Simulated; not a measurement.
Input and output for C$_{3}$H$_{7}$NSi, SMILES `C/C=C1\N[SiH2]1`.

```yaml
crystal:
  periodic: [false, false, false]
  atoms:
    - {symbol: C, position_ang: [-1.584718, 0.899245, 1.290366]}
    - {symbol: C, position_ang: [-0.335698, -0.202822, 1.139088]}
    - {symbol: C, position_ang: [0.386809, -0.481750, -0.128806]}
    - {symbol: N, position_ang: [0.306975, 0.052968, -1.619893]}
    - {symbol: Si, position_ang: [1.816706, -1.134960, -1.391130]}
    - {symbol: H, position_ang: [-1.269412, 1.848678, 2.000918]}
    - {symbol: H, position_ang: [-1.925218, 1.342697, 0.202530]}
    - {symbol: H, position_ang: [-2.570284, 0.384417, 1.806034]}
    - {symbol: H, position_ang: [0.002626, -0.822203, 2.128060]}
    - {symbol: H, position_ang: [0.125637, 1.136489, -1.885508]}
    - {symbol: H, position_ang: [1.778754, -2.562165, -2.231511]}
    - {symbol: H, position_ang: [3.354175, -0.522419, -1.272068]}
basis:
  gaussian: {orbitals: cc-pVTZ-DK, fitting: {mean_field: cc-pVTZ-jkfit}}
hamiltonian: {xc: {name: B3LYP5}}
```

```sh
$ dft run in.yaml --threads 4 --pin off --events-out ev --progress --plain --max-ram 10444MiB
```

Shortened log:

```
Functional definition: B3LYP5
647 factors; integrals over basis functions are off by at most 7.5e-1 eV
mean field evaluation 1: about -12593.8111 eV, gradient 6.5e1 eV
mean field evaluation 2: about -12516.4364 eV, gradient 1.6e2 eV
mean field evaluation 4: about -12603.6956 eV, gradient 1.4e1 eV
mean field evaluation 8: about -12604.1707 eV, gradient 2.9e-1 eV
mean field evaluation 16: about -12604.1699 eV, gradient 2.7e-5 eV
mean field -12604.16993733 eV, -463.1947017835 hartree, gradient 2.7e-5 eV, S^2 0.000000; 0 other end points of the search recorded, 0 dependent functions left out
reference -12604.17025411 eV, -463.1947134251 hartree; 23, 23 occupied and 229, 229 virtual orbitals, 647 factors
Total energy: -12604.17025411 eV, -463.1947134251 hartree
Relativity: scalar
```

Run time 1.8 s (4 threads of an Arm Neoverse V2 on a shared host); peak host memory 0.39 GiB.
